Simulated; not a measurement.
Ideal-gas functions of C$_{2}$H$_{4}$SSi, SMILES `S[SiH]1C=C1` at 600 K and 1 bar, from a frequency run at PBE0-D4/def2-TZVP.

Molar mass 88.21 g/mol, point group Cs (symmetry number 1), electronic degeneracy 1, moments of inertia 34.99, 191.977, 197.112 u Å². Harmonic wavenumbers (cm⁻¹, unscaled): 77, 204, 246, 492, 615, 658, 729, 748, 821, 855, 939, 1001, 1155, 1529, 2243, 2719, 3186, 3207.

Use S(trans) = R[1.5 ln M + 2.5 ln T − 1.1517]; rotational temperatures θ = 24.2544 K / I; S(rot) = R[ln(√π/σ · √(T³/θAθBθC)) + 1.5]; for each mode x = 1.438777 ν̃/T, S = R[x/(eˣ − 1) − ln(1 − e⁻ˣ)] and H = RT x/(eˣ − 1); 1 cm⁻¹ = 0.0119627 kJ/mol; R = 8.31446 J/(mol·K).

**Question.** By hand: the entropy, in J/(mol·K).

**Answer.** Translation 179.3. Rotation: θ = 0.6932, 0.1263, 0.123 K, giving 115.8. Vibration, mode by mode: 22.37, 14.34, 12.82, 7.41, 5.80, 5.33, 4.65, 4.49, 3.91, 3.66, 3.13, 2.78, 2.08, 1.02, 0.25, 0.09, 0.03, 0.03, in all 94.2. Electronic 0.0. Sum 389.3 J/(mol·K).

**Question.** By hand: H − E and G − E in kJ/mol, counted from the electronic energy.

**Answer.** Zero-point energy ½ × 21424 × 0.0119627 = 128.1; thermal vibration 29.8; translation, rotation and pV give 4 RT = 20.0. H − E = 177.9 kJ/mol, and G − E = 177.9 − 600 × 389.3/1000 = -55.7 kJ/mol.

Vibration gives 24 % of the entropy, 22.4 J/(mol·K) of it from the mode under 150 cm⁻¹: soft modes count most, and the harmonic formula is weakest for them. The sum counts one conformer and one mirror image; others add a mixing term.

Wall times of runs on this molecule (8 atoms): PBE0-D4/def2-TZVP relaxation, 52 s; PBE0-D4/def2-TZVP vibrational analysis, 2.1 min. They ran on 2 threads of Arm Neoverse V1. The hosts were shared, and the program was a development build.
